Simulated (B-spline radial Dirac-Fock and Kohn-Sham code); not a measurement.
# Binding energies of Es⁷⁷⁺

System: einsteinium as Es⁷⁷⁺, configuration [Ar] 3d4; nuclear rms radius 5.8505 fm (A = 252).

The run's input, task.json:

```json
{"items": [{
  "Z": 99,
  "q": 77,
  "cfg": [[1, 0, 2], [2, 0, 2], [2, 1, 6], [3, 0, 2], [3, 1, 6], [3, 2, 4]],
  "A": 252,
  "rrms": 5.8505,
  "do": ["binding"]
}]}
```

Run with: `python xray_run.py task.json out`

Level of theory: relaxed Dirac-Fock hole states (ΔSCF) with Breit and QED corrections and a finite nucleus; a radial atomic solver. No correlation. Energies are counted from the vacuum level.

All terms are in eV, carry their sign (relaxation lowers the binding energy) and add up to the binding energy; ⟨r⟩ is the mean radius of the orbital in the initial state.

```csv
subshell,−ε (Koopmans),relaxation,Gaunt,retardation,self-energy,vacuum polarisation,binding energy,⟨r⟩ (bohr)
K,145920.1,-51.42,-688.17,66.68,-464.23,129.82,144912.7,0.012
L1,33268.1,-14.43,-87.74,6.88,-81.26,22.18,33113.7,0.050
L2,32397.8,-18.96,-142.87,11.23,-10.85,3.51,32239.9,0.040
L3,26778.0,-13.67,-85.32,20.71,-8.12,-0.54,26691.1,0.051
M1,12694.1,-2.06,-21.56,2.13,-20.94,5.74,12657.4,0.126
M2,12327.5,-2.68,-34.21,2.77,-3.65,1.07,12290.8,0.118
M3,10867.3,-1.81,-20.89,5.64,-2.74,-0.14,10847.4,0.135
"M4,5",10241.8,-2.47,-12.31,2.19,0.34,-0.16,10229.4,0.120
```

For the deepest level, K (1s), the Breit terms make up -0.429 % of the binding energy, QED -0.231 % and orbital relaxation -0.035 %.

Spin-orbit splittings: 2p 5548.8 eV, 3p 1443.4 eV.

Going to the tabulated ground configuration of the next ion removes an electron from M4,5 (3d), computed at 10229.4 eV. NIST lists 10400 ± 120 eV as the ionisation energy of this species (theoretical), +170.61 eV from the computed value. Where a p, d or f shell is open in either ion the computed value averages over both j values and all terms, while the table refers to the lowest levels; that difference holds spin-orbit splitting (largest in heavy or highly charged ions), term energies where several electrons share open shells, and correlation, and it can reach 10 % or more.
